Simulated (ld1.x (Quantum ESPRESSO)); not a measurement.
## Pseudopotential generation for Ru: ultrasoft, PBE, scalar-relativistic.

| Item | Value |
| --- | --- |
| Element | Ru (Z = 44) |
| Generator | ld1.x (Quantum ESPRESSO) 7.5 |
| Type | ultrasoft |
| Functional | PBE |
| Relativity | scalar-relativistic |
| Frozen core | [Kr] |
| Valence charge | 8 |
| Reference configuration | 4d5 5s0 5p0 (charge +3) |
| Partial waves | 5s (bound, empty): rcut 1.60, rcutus 2.00 bohr; 5s channel at -0.3 Ry: rcut 1.60, rcutus 2.00 bohr; 5p (bound, empty): rcut 2.35, rcutus 2.90 bohr; 5p channel at -1.15 Ry: rcut 2.35, rcutus 2.90 bohr; 4d (bound): rcut 1.60, rcutus 2.10 bohr; 4d channel at -2.15 Ry: rcut 1.60, rcutus 2.10 bohr |
| Local potential | all-electron potential smoothed inside 2.35 bohr (lloc = -1) |
| Core correction | a·sin(br)/r model core, default radius (core density twice the valence density) |
| Augmentation charge | built from norm-conserving waves at rcut, not smoothed further |

Question: Is the overlap operator S = 1 + Σ q|β⟩⟨β| positive definite (Bessel basis up to 400 Ry)?

Answer: No: its lowest eigenvalue is -0.151, in the s channel, so the generalised eigenproblem breaks down once the basis is large enough.

Its largest configuration-test error is -522 meV (4d8 5s0 5p0). 4 of 7 tests not solved or not reliable. Not counted: 4d7 5s1 5p0 (solver errors, printed error -3.4 eV); 4d6 5s1 5p1 (solver errors, printed error -3.2 eV); 4d7.5 5s0.5 5p0 (solver errors, printed error -1.2 eV); 1 more.

The ghost test of this file was not conclusive. Its overlap operator is not positive definite in a basis up to 400 Ry (lowest eigenvalue s -0.15), so the file is unfit for use: the generalised eigenproblem breaks down once the basis is large enough, and its test numbers describe a broken file.

Cost: the run behind this needed 2.4 s (wall time) on one thread (processor not recorded).
